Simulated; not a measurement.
Br IV, 32 electrons, occupied as [Ar] 3d10 4s1 4p2 4d1 (not the ground configuration).

All-electron calculation, scalar-relativistic Kohn-Sham, XLYP, spin-polarised, spherical densities, finite nucleus; open shells are filled with parallel spins first; Fermi nuclear charge, rms radius 4.1629 fm. Program: a radial shooting solver on a logarithmic mesh with Libxc functionals.

Energy parts (hartree):
| part | energy |
|---|---|
| total | -2603.52967 |
| kinetic | 2660.08254 |
| electron-nucleus | -6228.10980 |
| Hartree | 1056.21804 |
| exchange-correlation | -91.72045 |

Orbitals (lengths in bohr, moments of r in powers of bohr):
| orbital | occ. | eigenvalue (hartree) | <r> |
|---|---|---|---|
| 1s up | 1 | -491.2357 | 0.04274 |
| 1s down | 1 | -491.2244 | 0.04274 |
| 2s up | 1 | -65.30135 | 0.1895 |
| 2s down | 1 | -65.29164 | 0.1895 |
| 2p up | 3 | -57.79688 | 0.1654 |
| 2p down | 3 | -57.78510 | 0.1654 |
| 3s up | 1 | -10.32143 | 0.5512 |
| 3s down | 1 | -10.30346 | 0.5509 |
| 3p up | 3 | -7.95101 | 0.5636 |
| 3p down | 3 | -7.93124 | 0.5629 |
| 3d up | 5 | -4.02622 | 0.5876 |
| 3d down | 5 | -4.00150 | 0.5842 |
| 4s up | 1 | -2.14947 | 1.523 |
| 4s down | 0 | -2.01796 | 1.518 |
| 4p up | 2 | -1.60806 | 1.718 |
| 4p down | 0 | -1.47440 | 1.727 |
| 4d up | 1 | -0.86577 | 2.340 |
| 5s up | 0 | -0.76563 | 3.408 |
| 5p up | 0 | -0.61162 | 3.914 |

The highest occupied level is 4d up at -23.559 eV. The configuration is held as typed, so some empty levels lie below it. The spin density at the nucleus is 44.92 e/bohr^3 (1s -0.09, 2s 0.10, 3s 0.11, 4s 44.80). Spin moment in Bohr magnetons: 4. Summed over all electrons, <r^2> = 23.08 bohr^2, which gives a Langevin (diamagnetic) susceptibility term of -18.3 x 10^-6 cm^3/mol.

The calculation behind this took 0.22 s on one thread (processor not recorded).
